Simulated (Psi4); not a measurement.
C6H8 (SMILES C1=CCCC=C1), singlet, at a GFN2-xTB geometry. Base run: HF/STO-3G (Psi4 1.11).

Geometry (Å):
```xyz
14

C      0.3342    -1.3209     0.3703
C      1.3464    -0.5264     0.0303
C      1.1217     0.8867    -0.2155
C     -0.1130     1.3532    -0.3868
C     -1.2927     0.4257    -0.3744
C     -1.0492    -0.7676     0.5501
H      0.4843    -2.3685     0.5869
H      2.3539    -0.9044    -0.0630
H      1.9825     1.5374    -0.2623
H     -0.3002     2.3954    -0.6007
H     -1.4567     0.0702    -1.3998
H     -2.1948     0.9579    -0.0678
H     -1.7974    -1.5407     0.3673
H     -1.1558    -0.4516     1.5958
```
All else is at Psi4's defaults (density fitting).
Base energy -229.04102 Eh.

Variants of this job, named by their change:

```
change                          ΔE vs base (mEh)  SCF cycles  basis functions
------------------------------  ----------------  ----------  ---------------
base                                       0.000           7               38
scf_type = out_of_core                     0.720           7               38
scf_type = dfdirj+link                (withheld)           7               38
scf_initial_accelerator = none             0.000           7               38
e_convergence = 1e-10                      0.000           9               38
guess = huckel                             0.000          10               38
puream = true                              0.000           7               38
scf_type = mem_df                          0.000           7               38
guess = sadno                              0.000           8               38
scf_type = cd                         (withheld)           7               38
ints_tolerance = 1e-8                      0.000           7               38
soscf = true                               0.000           5               38
d_convergence = 1e-4                       0.000           6               38
```

**Question.** Some entries are withheld; supply them.

**Answer.** 
- scf_type = dfdirj+link, ΔE vs base (mEh): -1.167
- scf_type = cd, ΔE vs base (mEh): 2.884
